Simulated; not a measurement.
Reactions of `O[SiH2][SiH2]O`.

Isolated molecules relaxed with PBE0-D4/def2-TZVP; ΔE leaves out vibrations. CCSD(T)/CBS is the MP2 limit (def2-TZVPP, def2-QZVPP) plus CCSD(T) − MP2 in def2-TZVPP, frozen cores. This one scheme is used for every species, atoms too. DFT in def2-TZVPP. No spin–orbit coupling; open shells (•) take unrestricted orbitals. Spin–orbit coupling would lower the free atoms: a little for F. def2 core potentials past Kr. Bonds to Br, Ge, Sn, Zn are less sure, by a few kJ/mol each and by 10 to 20 or more in all where they break to atoms, as the def2 sets lack core-valence functions. Scalar relativity is left out up to krypton. One conformer a species, not always the lowest.

```tsv
reaction	CCSD(T)/CBS(def2) (kJ/mol)
`O[SiH2][SiH2]O` + `[SH][GeH3]` → `O[SiH2][S][GeH3]` + silanol	?
`O[SiH2][SiH2]O` + F• → `O[SiH][SiH2]O`• + H–F	-198
`O[SiH2][SiH2]O` + H₂ → silanol + silanol	-31
`O[SiH2][SiH2]O` + `C#C[BH][ZnH]` → `O[SiH2][SiH2][ZnH]` + `C#CBO`	-108
`O[SiH2][SiH2]O` + PH₃ → `O[SiH2][SiH2]P` + H₂O	50
`O[SiH2][SiH2]O` + `[F][SnH3]` → `O[SiH2][SiH2][SnH3]` + `OF`	519
`O[SiH2][SiH2]O` + `[SiH3]CBS` → `O[SiH2]CBS` + `O[SiH2][SiH3]`	-13
`O[SiH2][SiH2]O` + `CS[Si](F)(Cl)Cl` → `O[SiH2][Si](F)(Cl)Cl` + `CS[SiH2]O`	?
`O[SiH2][SiH2]O` + HBr → `O[SiH2][SiH2]Br` + H₂O	-21
`O[SiH2][SiH2]O` → `O[SiH](O)[SiH3]`	?
```

(1) Fill in the missing values. (An estimate is asked.)

Largest T1 diagnostic: 0.016, for `C#C[BH][ZnH]`.

Results:

(1) Computed: `O[SiH2][SiH2]O` + `[SH][GeH3]` → `O[SiH2][S][GeH3]` + silanol: -89.1 kJ/mol; `O[SiH2][SiH2]O` + `CS[Si](F)(Cl)Cl` → `O[SiH2][Si](F)(Cl)Cl` + `CS[SiH2]O`: -11.2 kJ/mol; `O[SiH2][SiH2]O` → `O[SiH](O)[SiH3]`: -31.6 kJ/mol.

Wall-clock times of runs on species here (2 to 12 atoms): PBE0-D4/def2-TZVPP single point (25 runs), 0.05 to 7 s each on 2 to 4 threads; PBE0-D4/def2-TZVP vibrational analysis (21 runs), 0.15 s to 3.5 min each on 2 to 4 threads, plus one NVIDIA H100 GPU for one of the runs. They ran on various AMD EPYC, Arm Neoverse and Intel Xeon processors (where recorded). Some hosts and some GPUs were shared, so the times are rough. The program was a development build.
